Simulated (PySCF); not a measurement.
Level of theory: TPSSh-D3(BJ)/def2-TZVP // CAM-B3LYP-D3(BJ)/def2-TZVP run with PySCF 2.14.0. All species are isolated molecules in the gas phase. 

Reference species (SMILES): `N[Si](N)N` (neutral, multiplicity 2).

```json
{
 "dipole_moment": "0.13 D"
}
```

Changed species: `N[SiH2]` (radical fragment; the reference has radical fragment).

Problem. Predict the effect on the dipole moment.

Solution. the dipole moment increases by 1.54 D, to 1.67 D.
